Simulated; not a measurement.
Two isomers of CH6BFGe: A = `FB[CH2][GeH3]`, B = `B[CH](F)[GeH3]`.

Program: an electronic-structure code. Geometries: PBE0-D4/def2-TZVP. ΔE: electronic, gas phase. CCSD(T)/CBS is the MP2 limit (def2-TZVPP, def2-QZVPP) plus CCSD(T) − MP2 in def2-TZVPP, frozen cores. DFT in def2-TZVPP. B3LYP here is the variant with VWN-RPA as its local correlation; programs differ in this. For Ge outer-core shells are correlated without core-valence functions, which leaves a few kJ/mol of doubt a bond. Scalar relativity is left out up to krypton. One conformer a species, not always the lowest.

Q: Which isomer does CCSD(T)/CBS put lower? Give the gap. (Estimate.)

A: The calculation gave: A, by 62.5 kcal/mol.

Q: Give E(B) − E(A) in kcal/mol with r2SCAN-D4, HF/def2-TZVPP, ωB97M-V, B3LYP-D4, B2PLYP, PBE0-D4, CCSD(T)/def2-TZVPP. (Estimate.)

A: The calculation gave: r2SCAN-D4 60.3, HF/def2-TZVPP 65.5, ωB97M-V 60.8, B3LYP-D4 60.1, B2PLYP 62.1, PBE0-D4 60.0, CCSD(T)/def2-TZVPP 62.6. None reverses the order clearly.

Largest T1 diagnostic: 0.012.

In def2-TZVPP, CCSD(T) changes the Hartree–Fock value by −2.9 kcal/mol (the triples alone add −0.7 kcal/mol) and MP2 changes it by −0.8 kcal/mol. From PBE to PBE0 (25 % exact exchange), in def2-TZVPP and without D4, E(B) − E(A) moves by +2.4 kcal/mol.

Wall-clock times of runs on species here (10 atoms): PBE0-D4/def2-TZVPP single point (2 runs), 2.5 to 3.7 s each; B97M-V/def2-TZVPP single point, 8.5 s; MP2/def2-QZVPP single point (2 runs), 18 to 25 s each; PBE0-D4/def2-TZVP vibrational analysis, 2.4 min. They ran on 4 threads of Arm Neoverse V1 or virtual AMD Turin. The hosts were shared, so the times are rough. The program was a development build.
